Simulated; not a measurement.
Ideal-gas functions of CH₅FOSi (`C[SiH](O)F`) at 500 K and 1 bar, from a frequency run at PBE0-D4/def2-TZVP.

Molar mass 80.13 g/mol, point group C1 (symmetry number 1), electronic degeneracy 1, moments of inertia 76.227, 83.889, 136.888 u Å². Harmonic wavenumbers (cm⁻¹, unscaled): 151, 195, 241, 301, 340, 666, 718, 752, 830, 840, 892, 921, 966, 1284, 1444, 1448, 2269, 3050, 3133, 3140, 3928.

Use S(trans) = R[1.5 ln M + 2.5 ln T − 1.1517]; rotational temperatures θ = 24.2544 K / I; S(rot) = R[ln(√π/σ · √(T³/θAθBθC)) + 1.5]; for each mode x = 1.438777 ν̃/T, S = R[x/(eˣ − 1) − ln(1 − e⁻ˣ)] and H = RT x/(eˣ − 1); 1 cm⁻¹ = 0.0119627 kJ/mol; R = 8.31446 J/(mol·K).

By hand: the entropy, in J/(mol·K).

Translation 174.3. Rotation: θ = 0.3182, 0.2891, 0.1772 K, giving 111.9. Vibration, mode by mode: 15.31, 13.23, 11.52, 9.76, 8.82, 4.07, 3.62, 3.35, 2.81, 2.74, 2.44, 2.28, 2.06, 0.99, 0.68, 0.68, 0.09, 0.01, 0.01, 0.01, 0.00, in all 84.5. Electronic 0.0. Sum 370.7 J/(mol·K).

By hand: H − E and G − E in kJ/mol, counted from the electronic energy.

Zero-point energy ½ × 27509 × 0.0119627 = 164.5; thermal vibration 23.6; translation, rotation and pV give 4 RT = 16.6. H − E = 204.7 kJ/mol, and G − E = 204.7 − 500 × 370.7/1000 = 19.3 kJ/mol.

Vibration gives 23 % of the entropy. The sum counts one conformer and one mirror image; others add a mixing term.

Wall times of runs on this molecule (9 atoms): PBE0-D4/def2-TZVP relaxation, 22 s; PBE0-D4/def2-TZVP vibrational analysis, 1.8 min. They ran on 2 threads (processor not recorded). The program was a development build.
